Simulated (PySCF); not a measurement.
Ionisation energy of Cm⁹⁵⁺ by level of theory

Cm⁹⁵⁺ 1s1 (2S) → Cm⁹⁶⁺ (bare nucleus), as a difference of total energies. Computed with PySCF 2.14 in an uncontracted even-tempered set (16 s from 360 bohr⁻², ratio 2.2; 7 p from 550 bohr⁻², ratio 2.4; 4 d from 1600 bohr⁻², ratio 2.4; 3 f from 2500 bohr⁻², ratio 2.4; 3 g from 3700 bohr⁻², ratio 2.4), with the spin-free X2C one-electron Hamiltonian (Gaussian nucleus). The calculations carry no spin-orbit coupling.

| method | ionisation energy (eV) | difference from reference (eV) |
| --- | --- | --- |
| UHF | 146054.9 | +314.8 |
| LDA | 145922.4 | +182.3 |
| PBE | 146092.9 | +352.8 |
| PBE0 | 146083.4 | +343.3 |
| r2SCAN | 146085.6 | +345.5 |
| MN15 | 146315.2 | +575.1 |
| B3LYP | 146081.2 | +341.1 |

Reference: 145740.1 ± 1.6 eV (theoretical estimate listed by NIST; NIST Atomic Spectra Database, ionization energies).

For one electron Hartree-Fock is exact for this Hamiltonian up to the basis; QED and nuclear recoil make up the gap, and the density functionals add self-interaction.
